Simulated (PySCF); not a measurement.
NP, singlet, geometry from GFN2-xTB of the parent state.

PySCF was given this input:
```python
from pyscf import gto, scf, mp

mol = gto.M(
    atom='''
N    -0.000000   -0.000000   -1.033215
P     0.000000    0.000000    0.482167
''',
    basis='def2-sv(p)',
    charge=0,
    spin=0,
    verbose=3,
)

mf = scf.RHF(mol)
mf.kernel()

pt = mp.MP2(mf)
pt.kernel()
print('E(MP2) = %.10f' % pt.e_tot)
mf.analyze()
```

Task: What does this run give for the total energy, number of basis functions, SCF-reference dipole moment?

Result: 
- total energy: -395.2877 Eh
- number of basis functions: 32
- SCF-reference dipole moment: 2.96 D
